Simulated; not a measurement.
Results of a calculation; reference values are marked as such.
Species: Cf. Configuration: [Rn] 5f9 7s2 7p1 (not the ground configuration).

Level of theory: Dirac Kohn-Sham, BLYP, spin-unpolarised, spherical densities, point nucleus; open shells are shared between the two j in proportion to 2j + 1 (a radial shooting solver on a logarithmic mesh with Libxc functionals).

Energy parts (hartree):
| part | energy |
|---|---|
| total | -33110.3979 |
| kinetic | 42300.5387 |
| electron-nucleus | -87074.4554 |
| Hartree | 12204.3911 |
| exchange-correlation | -540.8723 |

Orbitals (lengths in bohr, moments of r in powers of bohr; <r^-3> diverges for s and p1/2; r(90%) holds 90 % of the orbital's charge):
orbital      occ.  eigenvalue (hartree)      <r^2>       <r^4>  r(90%)  <r^-3>  small-component weight
1s1/2           2             -4978.492  0.0002170   1.380e-07  0.0231       -                1.49e-01
2s1/2           2             -952.9552   0.003165  0.00001811  0.0813       -                3.55e-02
2p1/2           2             -920.2689   0.002150  0.00001017  0.0700       -                3.56e-02
2p3/2           4             -726.4346   0.003309  0.00002157  0.0848   44570                2.92e-02
3s1/2           2             -245.4805    0.02055   0.0006438   0.197       -                1.23e-02
3p1/2           2             -230.7127    0.01835   0.0005404   0.190       -                1.22e-02
3p3/2           4             -185.3040    0.02440   0.0009325   0.217   11370                1.03e-02
3d3/2           4             -162.6978    0.01816   0.0005801   0.193    2037                1.02e-02
3d5/2           6             -153.8549    0.01974   0.0006749   0.201    1506                9.79e-03
4s1/2           2             -64.96373    0.09405     0.01266   0.413       -                4.56e-03
4p1/2           2             -58.20622    0.09314     0.01271   0.414       -                4.46e-03
4p3/2           4             -45.99288     0.1193     0.02066   0.468    3107                3.73e-03
4d3/2           4             -35.48492     0.1167     0.02087   0.471   529.7                3.52e-03
4d5/2           6             -33.29722     0.1247     0.02375   0.486   380.3                3.35e-03
4f5/2           6             -19.45249     0.1142     0.02275   0.482   97.58                3.01e-03
4f7/2           8             -18.85291     0.1179     0.02419   0.489   90.52                2.94e-03
5s1/2           2             -15.00158     0.3883      0.2107   0.831       -                1.56e-03
5p1/2           2             -12.25895     0.4160      0.2459   0.865       -                1.46e-03
5p3/2           4              -9.14804     0.5330      0.4046   0.979   787.2                1.19e-03
5d3/2           4              -5.17425     0.6501      0.6344    1.10   114.3                9.77e-04
5d5/2           6              -4.71158     0.6985      0.7343    1.14   80.60                9.18e-04
5f5/2     3.85714              -0.41921      1.551       5.221    1.80   10.85                4.83e-04
5f7/2     5.14286              -0.35603      1.666       6.205    1.87   9.732                4.58e-04
6s1/2           2              -2.28517      1.864       4.998    1.84       -                3.84e-04
6p1/2           2              -1.46727      2.321       8.041    2.07       -                3.08e-04
6p3/2           4              -0.96586      3.245       16.02    2.46   118.3                2.20e-04
7s1/2           2              -0.21798      14.16       311.5    5.18       -                4.81e-05
7p1/2    0.333333              -0.09082      25.02        1048    7.02       -                2.62e-05
7p3/2    0.666667              -0.05740      37.71        2409    8.64   7.609                1.73e-05

The highest occupied level is 7p3/2 at -1.562 eV. The density falls to 0.001 e/bohr^3 at r = 5.38 bohr.

The run behind this took 0.26 s on one thread (processor not recorded).
